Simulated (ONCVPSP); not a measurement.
# PBEsol ONCV dataset for U, scalar-relativistic all-electron reference.

| Quantity | Value |
| --- | --- |
| Element | U |
| Generator | ONCVPSP 4.0.1 |
| Type | optimised norm-conserving Vanderbilt (ONCV) |
| Functional | PBEsol |
| Relativity | scalar-relativistic |
| Frozen core | [Xe] 4f14 5d10 |
| Valence charge | 14 |
| Reference configuration | 5f2 6s2 6p6 6d2 7s2 |
| Partial waves | 6s+7s: rc 2.55 bohr, ncon 3, nbas 6, qcut 6.3 1/bohr, 3 projectors, debl 3.9 Ha; 6p: rc 2.10 bohr, ncon 4, nbas 7, qcut 4.1 1/bohr, 2 projectors, debl 4 Ha; 6d: rc 3.70 bohr, ncon 4, nbas 9, qcut 4.7 1/bohr, 2 projectors, debl 3.4 Ha; 5f: rc 1.35 bohr, ncon 5, nbas 9, qcut 9.5 1/bohr, 2 projectors, debl 3.6 Ha |
| Local potential | polynomial inside 1.35 bohr (lpopt 4, dvloc0 0 Ha) |
| Core correction | none |

All-electron outer shells of the reference configuration (PBEsol, scalar-relativistic, ld1.x):

```csv
shell,level (eV),outermost node (bohr),outermost maximum (bohr)
5d,-103.21,0.43,0.79
6s,-50.69,0.78,1.34
6p,-25.32,0.88,1.59
5f,-6.37,0.44,1.04
7s,-4.63,1.73,3.37
6d,-3.12,1.07,2.29
```

Question: Does the generator finish with these settings?

Answer: Yes, a potential is produced and its reference levels are reproduced.

Question: Estimate the cutoffs (Ha) at which the residual kinetic energy of the hardest occupied pseudo-wave falls to 1 and 0.1 mHa per electron.

Answer: 64 Ha and 166 Ha.

Question: Does the potential have ghost states?

Answer: No bound ghost flagged; GHOST(+) flagged for s at 60.2 eV, d at 136.8 eV, p at 144.0 eV.

Question: Which valence shell sets the plane-wave cutoff?

Answer: 5f: 64 Ha for 1 mHa per electron, against 20 Ha for 6p.

Its largest configuration-test error is -63 meV (5f3 6s2 6p6 6d1 7s2). 1 of 4 tests not solved or not reliable.

Timing: the ONCVPSP run behind this took 8.2 s of wall time on one thread (processor not recorded).
